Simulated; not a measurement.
C₃H₆FSb, SMILES `C=[C](F)[SbH][CH3]` at its PBE0-D4/def2-TZVP geometry, where that method's forces vanish. Total charge 0; spin multiplicity 1. Sb takes the def2 core potential.

```xyz
11

C    -1.2798    0.3302   -1.9407
C    -0.6862    0.5075   -0.7719
F    -1.3836    1.0495    0.2468
Sb    1.3504   -0.0286   -0.3340
C     0.8892   -0.8637    1.5984
H    -2.3133    0.6180   -2.1018
H    -0.7287   -0.1089   -2.7612
H     1.6999    1.5214    0.3050
H     0.4747   -1.8624    1.4633
H     0.1702   -0.2299    2.1140
H     1.8072   -0.9330    2.1820
```

Question: What forces (eV/Å) does r2SCAN-D4/def2-TZVPP give on these atoms in the Gaussian-basis code of the program? (Estimate.)

Answer: The calculation gave: 
```
C1  -0.124 -0.033 -0.227
C2   0.195 -0.092 -0.100
F3  -0.175  0.141  0.280
Sb4  0.153 -0.034 -0.117
C5  -0.041 -0.028  0.121
H6   0.014 -0.002  0.007
H7  -0.010  0.011  0.023
H8  -0.015  0.027  0.030
H9   0.012  0.028  0.002
H10  0.017 -0.017 -0.006
H11 -0.028  0.000 -0.012
```

Wall-clock times of runs on this molecule (11 atoms): PBE0-D4/def2-TZVPP single point, 2.8 s; r2SCAN-D4/def2-TZVPP single point, 4.5 s; PBE0-D4/def2-TZVP relaxation, 37 s; PBE0-D4/def2-TZVP vibrational analysis, 2.5 min. They ran on 4 threads (processor not recorded). The program was a development build.
